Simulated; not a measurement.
A set of 12 reactions (ligand exchange), with CCSD(T)/CBS values in kJ/mol:

```
                                                                         reaction      ΔE
          `[CH3][GeH]([F])[GeH3]` + `OC[TeH]` → `OC[Te][GeH3]` + `[CH3][GeH2][F]`   -36.8
        `N[SiH2]S[SiH](N)Cl` + `N[SiH](F)S` → `N[SiH2]S[SiH](N)F` + `N[SiH](S)Cl`     2.4
                                           `C[N](C)[K]` + H₂S → `[SH][K]` + `CNC`  -153.4
                         `O[SiH2][SnH2][OH]` + H₂S → `[OH][SnH2][SH]` + `O[SiH3]`   -55.5
`F[CH2][AlH][O][SiH3]` + `C[SiH2][TeH]` → `C[SiH2][Te][SiH3]` + `[OH][AlH][CH2]F`    40.5
                                       `O[SiH](P)S` + `PBS` → `PBSP` + `O[SiH2]S`    19.9
                                    `F[SiH2][AlH2]` + H₂S → `[AlH2][SiH2]S` + H–F    57.0
                                          `C[O][GeH]` + HCl → `[Cl][GeH]` + CH₃OH   -30.0
                     `B[C@@H]1C[Si@@H]1F` + `OC(F)Cl` → `BOC(F)Cl` + `F[SiH]1CC1`   -71.4
                     `[NH2][Ge][O][SiH3]` + `NBF` → `FBN[SiH3]` + `[NH2][Ge][OH]`    63.9
                      `[SiH3][O][Sn][Cl]` + `CNC` → `C[N](C)[Sn][Cl]` + `O[SiH3]`    33.4
                     `[SiH3][AlH][Br]` + `OC(F)F` → `FC(F)O[SiH3]` + `[AlH2][Br]`   -71.1
```

Calculated with an electronic-structure code (gas phase, PBE0-D4/def2-TZVP geometries, no zero-point term in ΔE). CCSD(T)/CBS adds triple-zeta CCSD(T) − MP2 to the extrapolated MP2 energy (def2 sets, frozen cores). This one scheme is used for every species. Functionals use def2-TZVPP. B3LYP here is the variant with VWN-RPA as its local correlation; programs differ in this. Elements past krypton have def2 core potentials. For Br, Ge, K, Sn, Te outer-core shells are correlated without core-valence functions, which leaves a few kJ/mol of doubt a bond. Scalar relativity is left out up to krypton. Each species was taken in one conformer, which may not be the lowest.

(1) Give the mean, mean absolute and largest difference (level minus CCSD(T)/CBS, kJ/mol) for: PBE-D4, r2SCAN-D4, B3LYP-D4, B2PLYP, PBE, r2SCAN, PBE0, B3LYP, CCSD/def2-TZVPP, HF/def2-QZVPP, MP2/def2-QZVPP, SCS-MP2/def2-QZVPP, MP2/CBS(def2), CCSD/CBS(def2). (Best estimate.)

The largest T1 diagnostic in the set is 0.017, for `C[N](C)[Sn][Cl]` (customary mark 0.02).

CCSD(T)/CBS is a level of theory with its own doubt, and the functionals carry their triple-zeta basis error, so these figures describe this set and don't rank the functionals.

Answers

(1) Computed: 
```json
{"level": "PBE-D4", "mean": "3.0", "mean absolute": "8.6", "largest": "25.6"}
{"level": "r2SCAN-D4", "mean": "2.3", "mean absolute": "2.5", "largest": "7.1"}
{"level": "B3LYP-D4", "mean": "2.2", "mean absolute": "3.3", "largest": "7.5"}
{"level": "B2PLYP", "mean": "1.3", "mean absolute": "3.7", "largest": "10.7"}
{"level": "PBE", "mean": "3.1", "mean absolute": "7.5", "largest": "26.5"}
{"level": "r2SCAN", "mean": "2.2", "mean absolute": "2.7", "largest": "6.8"}
{"level": "PBE0", "mean": "1.2", "mean absolute": "5.8", "largest": "20.0"}
{"level": "B3LYP", "mean": "2.5", "mean absolute": "5.4", "largest": "15.5"}
{"level": "CCSD/def2-TZVPP", "mean": "1.9", "mean absolute": "3.4", "largest": "10.9"}
{"level": "HF/def2-QZVPP", "mean": "-1.7", "mean absolute": "18.5", "largest": "32.7"}
{"level": "MP2/def2-QZVPP", "mean": "-2.1", "mean absolute": "3.8", "largest": "-9.2"}
{"level": "SCS-MP2/def2-QZVPP", "mean": "-1.2", "mean absolute": "4.5", "largest": "-12.9"}
{"level": "MP2/CBS(def2)", "mean": "-3.0", "mean absolute": "4.2", "largest": "-8.9"}
{"level": "CCSD/CBS(def2)", "mean": "0.1", "mean absolute": "2.6", "largest": "5.6"}
```

Wall times of runs on species here (2 to 13 atoms): PBE-D4/def2-TZVPP single point (44 runs), 0.2 to 6 s each on 2 to 4 threads, plus one NVIDIA H100 GPU for 2 of the runs; B3LYP-D4/def2-TZVPP single point (44 runs), 0.25 to 8.5 s each on 2 to 4 threads, plus one NVIDIA H100 GPU for 2 of the runs; r2SCAN-D4/def2-TZVPP single point (44 runs), 0.45 to 8.5 s each on 2 to 4 threads, plus one NVIDIA H100 GPU for 2 of the runs; MP2/def2-QZVPP single point (36 runs), 3.4 to 34 s each on 2 to 4 threads, plus one NVIDIA H100 GPU for 3 of the runs; PBE0-D4/def2-TZVP relaxation (44 runs), 0.6 s to 2.1 min each on 2 to 4 threads, plus one NVIDIA H100 GPU for 3 of the runs; PBE0-D4/def2-TZVP vibrational analysis (38 runs), 1.2 s to 3.5 min each on 2 to 4 threads. They ran on various AMD EPYC, Arm Neoverse and Intel Xeon processors (where recorded). Some hosts and some GPUs were shared with other jobs. The program was a development build.
